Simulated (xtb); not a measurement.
Input for xtb:
```
$ xtb mol.xyz --gfn 0 --uhf 1 --etemp 1000 --json

# file mol.xyz
8

O      0.26454729     1.29773969     0.28038356
C     -0.00493724     0.12821280     0.02873673
N      0.98714613    -0.78717018    -0.20832170
C     -1.33891368    -0.38189073    -0.04047884
H      0.79601498    -1.74930651    -0.41636310
H     -1.54281494    -1.41283947    -0.26342944
H     -2.15856718     0.28838609     0.13621077
H      1.94207144    -0.47589881    -0.17078220
```

Q: What does this run give for the partial charges in atom order, total energy (a free energy at this electronic temperature)?

A: 
```json
{
 "partial_charges_in_atom_order": "O1 -0.52, C2 0.90, N3 -1.25, C4 -0.49, H5 0.44, H6 0.21, H7 0.23, H8 0.48",
 "total energy (a free energy at this electronic temperature)": "-12.600757 Ha"
}
```
